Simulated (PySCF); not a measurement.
Compound: C2H7GeP.
Bonds: C1–C2 (double), C2–Ge3, Ge3–P4. Hydrogens: H5, H6 on C1; H7 on C2; H8, H9 on Ge3; H10, H11 on P4.

A GFN2-xTB structure was refined with PBE0-D3(BJ)/def2-SVP geometry optimisation, gas phase (PySCF 2.14.0). Its GFN2-xTB values:

| coordinate | GFN2-xTB |
| --- | --- |
| C1=C2 | 1.322 Å |
| C1–H5 | 1.080 Å |
| C1–H6 | 1.080 Å |
| C2–Ge3 | 1.960 Å |
| C2–H7 | 1.083 Å |
| Ge3–P4 | 2.303 Å |
| Ge3–H8 | 1.510 Å |
| P4–H10 | 1.388 Å |
| P4–H11 | 1.388 Å |
| C1–C2–Ge3 | 123.9° |
| C2–Ge3–P4 | 114.8° |
| C2–Ge3–H9 | 108.7° |
| Ge3–C2–H7 | 116.6° |
| Ge3–P4–H10 | 92.5° |
| P4–Ge3–H8 | 109.7° |
| H8–Ge3–H9 | 105.6° |
| H10–P4–H11 | 92.2° |
| C1–C2–Ge3–P4 | -103° |

Problem. How do these coordinates change at the PBE0-D3(BJ)/def2-SVP level?

Solution. 
```csv
coordinate,PBE0-D3(BJ)/def2-SVP (Å or °),change
P4–H11,1.430,+0.042
P4–H10,1.429,+0.041
Ge3–H8,1.541,+0.031
Ge3–P4,2.331,+0.028
C2–Ge3,1.939,-0.021
C1–H6,1.096,+0.016
C1–H5,1.096,+0.016
C1=C2,1.336,+0.014
C2–H7,1.097,+0.014
H8–Ge3–H9,109.5,+3.9
C2–Ge3–H9,110.8,+2.1
C2–Ge3–P4,112.8,-2.0
P4–Ge3–H8,108.2,-1.5
Ge3–C2–H7,117.9,+1.3
C1–C2–Ge3,123.0,-0.9
H10–P4–H11,93.1,+0.9
Ge3–P4–H10,93.4,+0.9
C1–C2–Ge3–P4,-114,-11
```

The energy falls by 0.104 eV over 10 energy and gradient evaluations, the largest force component goes from 0.0193 to 3.0e-04 Eh/bohr, and the atoms move by 0.171 Å rms after alignment. Among the bonds, P4–H10 and P4–H11 change most and about equally (+0.041 to +0.042 Å). Bonds longer at the end by more than 0.005 Å: 9 of 10; shorter: 1. Among the dihedrals that turn most is C1–C2–Ge3–H8, from 20° to 6°. Rotational constants go from 6784, 1927, 1635 to 6949, 1894, 1619 MHz.

The run used 113 basis functions and 64 SCF cycles in all.

PBE0-D3(BJ)/def2-SVP frequencies: not computed here. The numbers are those of one conformer.

The PBE0-D3(BJ)/def2-SVP geometry optimisation behind this (11 atoms in its input) took 81 s (wall time) on one thread (processor not recorded).
